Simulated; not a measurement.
The numbers below are computed, except where a source is named.
Species: Ga II. Configuration: [Ar] 3d10 4s1 4d1 (not the ground configuration).

Level of theory: scalar-relativistic Kohn-Sham, OLYP, spin-unpolarised, spherical densities, finite nucleus; Fermi nuclear charge, rms radius 3.9973 fm (a radial shooting solver on a logarithmic mesh with Libxc functionals).

Energy parts (eV):
| part | energy |
|---|---|
| total | -52899.696 |
| kinetic | 53800.514 |
| electron-nucleus | -127080.859 |
| Hartree | 22450.140 |
| exchange-correlation | -2069.491 |

Orbitals (lengths in bohr, moments of r in powers of bohr; r(90%) holds 90 % of the orbital's charge):
| orbital | occ. | eigenvalue (eV) | <r^2> | <r^4> | r(90%) | <r> |
|---|---|---|---|---|---|---|
| 1s | 2 | -10242.76 | 0.003179 | 0.00002601 | 0.0869 | 0.04861 |
| 2s | 2 | -1277.596 | 0.05594 | 0.005428 | 0.337 | 0.2178 |
| 2p | 6 | -1114.280 | 0.04455 | 0.004000 | 0.311 | 0.1907 |
| 3s | 2 | -162.6784 | 0.4903 | 0.3896 | 0.976 | 0.6517 |
| 3p | 6 | -113.3939 | 0.5427 | 0.5155 | 1.05 | 0.6785 |
| 3d | 10 | -33.4578 | 0.8142 | 1.675 | 1.36 | 0.7936 |
| 4s | 1 | -19.7906 | 5.160 | 43.05 | 3.17 | 2.122 |
| 4p | 0 | -11.8494 | 8.271 | 115.9 | 4.08 | 2.670 |
| 4d | 1 | -4.1144 | 31.01 | 1646 | 7.94 | 5.161 |
| 5s | 0 | -5.5248 | 34.73 | 1780 | 8.03 | 5.550 |

The highest occupied level is 4d at -4.114 eV. The configuration is held as typed, so some empty levels lie below it. The electron density at the nucleus is 2.853e+04 e/bohr^3 (large components only).

Cost: the run behind this took 0.11 s on one thread (processor not recorded).
